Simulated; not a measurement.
Mo III, 40 electrons, occupied as [Ar] 3d10 4s1 4p6 4d5 (not the ground configuration).

Calculated with a radial shooting solver on a logarithmic mesh with Libxc functionals: Dirac Kohn-Sham, HCTH/407, spin-unpolarised, spherical densities, finite nucleus; open shells fill j = l - 1/2 first; Fermi nuclear charge, rms radius 4.4091 fm.

Energy parts (hartree):
total: -4048.66237
kinetic: 4197.33702
electron-nucleus: -9750.26027
Hartree: 1630.04819
exchange-correlation: -125.78731

Orbitals (lengths in bohr, moments of r in powers of bohr; r(90%) holds 90 % of the orbital's charge):
orbital  occ.  eigenvalue (hartree)      <r^4>  r(90%)  small-component weight
1s1/2       2             -728.7153  7.221e-06  0.0630                2.34e-02
2s1/2       2             -103.7908   0.001334   0.237                4.81e-03
2p1/2       2             -95.62252  0.0008846   0.214                4.82e-03
2p3/2       4             -91.70531  0.0009903   0.220                4.66e-03
3s1/2       2             -18.40340    0.06834   0.633                1.29e-03
3p1/2       2             -15.28305    0.07058   0.639                1.23e-03
3p3/2       4             -14.63556    0.07751   0.654                1.19e-03
3d3/2       4              -9.10772    0.08026   0.658                1.08e-03
3d5/2       6              -8.98452    0.08273   0.663                1.07e-03
4s1/2       1              -3.14121      2.777    1.59                2.95e-04
4p1/2       2              -2.24207      4.143    1.76                2.50e-04
4p3/2       4              -2.14693      4.555    1.80                2.41e-04
4d3/2       4              -0.82917      19.56    2.59                1.38e-04
4d5/2       1              -0.81906      20.27    2.61                1.36e-04
5s1/2       0              -0.66501      134.2    4.21                4.92e-05
5p1/2       0              -0.48752      250.9    4.91                3.59e-05
5p3/2       0              -0.47709      267.8    4.99                3.48e-05

The highest occupied level is 4d5/2 at -22.288 eV. The electron density at the nucleus is 9.054e+04 e/bohr^3. Summed over all electrons, <r^2> = 31.65 bohr^2, which gives a Langevin (diamagnetic) susceptibility term of -25.1 x 10^-6 cm^3/mol. The density falls to 0.001 e/bohr^3 at r = 3.60 bohr.

Cost: the calculation behind this took 0.15 s of wall time on one thread (processor not recorded).
